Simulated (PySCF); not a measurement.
A species of formula C3H8O3S has this rotational fingerprint, computed with PySCF, PBE0-D3(BJ)/def2-SVP geometry optimisation, gas phase:

| Quantity | Value |
| --- | --- |
| Rotational constants | A = 3917, B = 1585, C = 1506 MHz |
| Dipole components | \|μa\| = 0.96 D, \|μb\| = 3.24 D, \|μc\| = 1.36 D |
| Inertial defect | -112.14 u·Å² |
| κ | -0.93 |

Task: Which structure is it? (One computed conformer of each.)
A. `[CH3:1][CH2:2][O:3][S:4]([CH3:5])(=[O:6])=[O:7]` with C1–C2–O3–S4 -128°, C2–O3–S4–C5 -93°
B. `[CH3:1][CH2:2][CH2:3][S:4](=[O:5])(=[O:6])[OH:7]` with C1–C2–C3–S4 67°, C2–C3–S4–O5 -77°, C3–S4–O7–H -110°
C. `[CH3:1][CH2:2][S:3](=[O:4])(=[O:5])[O:6][CH3:7]` with C1–C2–S3–O4 178°, C2–S3–O6–C7 89°
D. `[CH3:1][CH:2]([CH3:3])[S:4](=[O:5])(=[O:6])[OH:7]` with C1–C2–S4–O5 -173°, C2–S4–O7–H -115°

Result: B. It is CCCS(=O)(=O)O, a near-prolate asymmetric top, point group C1. The candidates at the same level (rigid rotor, commonest isotopes):

```csv
SMILES,A (MHz),B (MHz),C (MHz),μa (D),μb (D),μc (D),Δ (u·Å²),point group,rotor
CCCS(=O)(=O)O,3917,1585,1506,0.96,3.24,1.36,-112.14,C1,near-prolate asymmetric top
CCOS(C)(=O)=O,4077,1477,1432,1.37,3.86,0.85,-113.26,C1,near-prolate asymmetric top
CC(C)S(=O)(=O)O,3104,2052,1718,2.25,1.00,2.74,-115.03,C1,asymmetric top
CCS(=O)(=O)OC,2928,2049,1673,0.67,3.85,1.87,-117.22,C1,asymmetric top
```

`CCOS(C)(=O)=O` has B 7 % too low; `CCS(=O)(=O)OC` has B 29 % too high; `CC(C)S(=O)(=O)O` has B 29 % too high. No structure here is proved a minimum.

Time and hardware: 4 timed runs behind this (PBE0-D3(BJ)/def2-SVP geometry optimisation; inputs of 15 atoms) needed 68 s to 2.4 min of wall time each, on one thread (processor not recorded).
